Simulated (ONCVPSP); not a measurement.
Cutoff test, U (Z = 92), ONCV

```json
{"Element": "uranium (U)", "Generator": "ONCVPSP 4.0.1", "Type": "optimised norm-conserving Vanderbilt (ONCV)", "Functional": "LDA (Perdew-Zunger)", "Relativity": "scalar-relativistic", "Frozen core": "[Xe] 4f14 5d10", "Valence charge": "14", "Reference configuration": "5f3 6s2 6p6 6d1 7s2", "Partial waves": "6s+7s: rc 2.60 bohr, ncon 5, nbas 8, qcut 5 1/bohr, 2 projectors; 6p: rc 2.55 bohr, ncon 3, nbas 7, qcut 6 1/bohr, 2 projectors, debl 0.6 Ha; 6d: rc 4.00 bohr, ncon 4, nbas 8, qcut 3.2 1/bohr, 2 projectors, debl 0.8 Ha; 5f: rc 2.05 bohr, ncon 5, nbas 9, qcut 9.8 1/bohr, 2 projectors, debl 1.4 Ha", "Local potential": "polynomial inside 1.35 bohr (lpopt 5, dvloc0 0 Ha)", "Core correction": "Teter function, fcfact 3.5, rcfact 1.3"}
```

In the p channel the program set the typed energies aside and used -0.859, 0.250 Ha.

Task: For each optimised wave give the share of its norm inside rc, the residual kinetic energy above qcut (Ha) and the cutoffs (Ha) for errors of 10, 1, 0.1 and 0.01 mHa per electron.

Result:

| wave | norm inside rc | residual KE | 10 mHa | 1 mHa | 0.1 mHa | 0.01 mHa |
| --- | --- | --- | --- | --- | --- | --- |
| 6s | 0.980 | 2.1e-05 | 7.2 | 9.5 | 11.3 | 17.4 |
| 7s | 0.121 | 1.8e-05 | 5.8 | 8.9 | 11.1 | 15.1 |
| 6p | 0.881 | 1.0e-07 | 5.8 | 10.3 | 12.8 | 14.7 |
| p projector 2 | 0.146 | 9.4e-08 | 4.1 | 10.3 | 13.0 | 15.0 |
| 6d | 0.753 | 1.7e-05 | 2.9 | 3.8 | 4.7 | 6.4 |
| d projector 2 | 0.281 | 1.6e-04 | 3.4 | 4.5 | 5.8 | 13.2 |
| 5f | 0.820 | 1.2e-07 | 28.8 | 34.2 | 38.7 | 42.1 |
| f projector 2 | 0.094 | 4.9e-07 | 27.0 | 33.8 | 39.2 | 43.2 |

The occupied waves need 34 Ha and 39 Ha for 1 and 0.1 mHa. Note: ghosts flagged at negative energy: s at -92.0 eV; GHOST(+) flagged for d at 12.2 eV, p at 32.7 eV. A true bound ghost makes a file unfit for plane-wave use. 1 of 4 tests not solved or not reliable.

The ONCVPSP run behind this took 4.4 s of wall time on one thread (processor not recorded).
